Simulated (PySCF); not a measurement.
B(H)(Cl)2(HNMe2) (C2H8BCl2N), SMILES CNC.ClBCl (of its parts, which are bonded in the computed structure), neutral, multiplicity 1.

Coordinates come from a PBE0-D3(BJ)/def2-SVP optimisation. The structure was generated by enumeration; whether it is a known compound was not checked.

Two levels are set side by side: TDDFT-PBE/def2-SVPD (PySCF) and TDDFT-B3LYP/def2-SVPD (PySCF). Vertical, same geometry. The lowest singlet is HOMO→LUMO 100 % with PBE and HOMO→LUMO 96 % with the other functional; states are paired by order. Differences are taken from unrounded values.

| quantity | TDDFT-B3LYP |
|---|---|
| lowest singlet excitation (eV) | 6.39 |
| lowest triplet excitation (TDA) (eV) | 6.33 |

What does TDDFT-PBE give, and how far is it from TDDFT-B3LYP? (Estimate from the structure and the level; the computed values follow.)


```csv
quantity,TDDFT-PBE,TDDFT-PBE minus TDDFT-B3LYP
lowest singlet excitation (eV),5.66,-0.73
lowest triplet excitation (TDA) (eV),5.60,-0.72
```

A lower first singlet is the usual sign of a functional without exact exchange. Differences between two approximate levels are no errors against the true value.

Rough cost on one machine, each run with all the roots and properties that it gave: TDDFT-B3LYP against TDDFT-PBE about 5 times.
